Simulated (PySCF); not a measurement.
## Two-component Hartree-Fock for Ds⁶⁸⁺ (darmstadtium, charge +68)

Start: [Kr] 4d6; 4d3/2 filled at m_j = -3/2, -1/2, +1/2, +3/2; 4d5/2 filled at m_j = +3/2, +5/2. Calculated with PySCF 2.14 in an even-tempered Gaussian basis (15 s from 14 bohr⁻², ratio 2.8; 14 p from 18 bohr⁻², ratio 2.8; 9 d from 18 bohr⁻², ratio 2.8; 3 f from 69 bohr⁻², ratio 3): generalised Hartree-Fock with the X2C-1e Hamiltonian and a Gaussian nucleus; one run each with spin-orbit coupling (SO) switched off, then screened by Boettger's factors.

| spinor shell | electrons | ε, spin-free (eV) | ε, screened SO (eV) | weight of nominal j (screened SO) | rms radius, screened SO (bohr) |
| --- | --- | --- | --- | --- | --- |
| 1s1/2 | 2 | -187319.4 | -187036.7 | 1.000 | 0.0112 |
| 2s1/2 | 2 | -41333.7 | -41237.2 | 1.000 | 0.0459 |
| 2p1/2 | 2 | -32655.3 | -40178.2 | 1.000 | 0.0376 |
| 2p3/2 | 4 | -32655.3 | -30418.8 | 1.000 | 0.0498 |
| 3s1/2 | 2 | -14084.4 | -14049.1 | 1.000 | 0.118 |
| 3p1/2 | 2 | -11713.4 | -13563.8 | 1.000 | 0.111 |
| 3d3/2 | 4 | -10177.6 | -10427.4 | 1.000 | 0.114 |
| 3d5/2 | 6 | -10177.6 | -9986.5 | 1.000 | 0.120 |
| 4s1/2 | 2 | -6464.8 | -6451.6 | 1.000 | 0.247 |
| 4p1/2 | 2 | -5619.5 | -6248.8 | 1.000 | 0.240 |
| 4p3/2 | 4 | -5619.5 | -5415.5 | 1.000 | 0.276 |
| 4d3/2 | 4 | -5032.9 | -5111.1 | 0.999 | 0.261 |
| 4d5/2 | 2 | -5032.9 | -4963.2 | 0.999 | 0.270 |

Where does 3p3/2 lie, and what is the 3p spin-orbit splitting (screened SO)?

At -11128.7 eV, 2435.1 eV above 3p1/2.

| quantity | spin-free | screened SO |
| --- | --- | --- |
| E (hartree) | -40679.59784 | -41006.91268 |
| M_J | 4 | 4 |
| ⟨J²⟩ | 20.000 | 20.001 |
| ⟨L²⟩ | 6.000 | 14.490 |
| ⟨S²⟩ | 6.000 | 3.069 |

Each row is a mean over spinors that exchange with the open shell spreads, by up to 33.139 eV (4p3/2).

Breit and QED terms are absent; they matter most for the inner s and p1/2 levels.

Densities and radii are taken from the X2C orbitals without a picture-change correction, which distorts them close to the nucleus.

Without spin-orbit coupling the j labels of p, d and f shells carry no meaning; the spin-free column gives the mean over the occupied spinors of each nl shell.

Of two timed runs behind this, the shorter took 5.2 s of wall time and the longer 11 s, on one thread of Intel Xeon 6975P-C. The hosts were shared, so the times are rough. Work shared with other runs, such as the integrals, isn't counted.
